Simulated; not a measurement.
Exchange energies: the exact (Fock) value of the Kohn-Sham orbitals and density-functional approximations, in hartree. Species: Te4+ [Kr] 4d10 5s2; Fr [Rn] 7s1; Zn2+ [Ar] 3d10; Hs+ [Rn] 5f14 6d5 7s2; Fe8+ [Ar]. Calculated with a radial shooting solver on a logarithmic mesh with Libxc functionals: non-relativistic Kohn-Sham, exchange-only LDA, spin-polarised, spherical densities, point nucleus. Every spin shell is full or empty, so the densities are truly spherical. Functionals are evaluated on that one density, not self-consistently.

functional	Te4+	Fr	Zn2+	Hs+	Fe8+
exact	-167.461	-394.155	-69.0283	-560.906	-49.0121
LDA	-159.44	-379.58	-65.067	-542.30	-45.560
PBE	-166.77	-392.68	-68.919	-559.04	-48.761
PBEsol	-163.72	-387.16	-67.346	-551.97	-47.477
OPTX	-169.62	-401.82	-69.708	-573.44	-49.181
WC	-166.05	-391.65	-68.476	-557.81	-48.353
AM05	-159.99	-380.28	-65.446	-543.13	-45.951
B86b	-167.47	-393.99	-69.271	-560.73	-49.043
EV93	-166.98	-391.87	-69.358	-557.62	-49.343
APBE	-167.99	-394.91	-69.541	-561.91	-49.261
r2SCAN	-167.28	-393.25	-69.147	-559.48	-49.008
MS2	-166.47	-391.38	-68.930	-557.04	-48.977
Tao-Mo	-166.11	-390.74	-68.789	-556.26	-48.849
MVS	-167.57	-394.27	-69.155	-560.98	-48.929

Run times: 5 timed runs behind this took 0.15 to 0.44 s of wall time each (median 0.3 s), on one thread (processor not recorded).
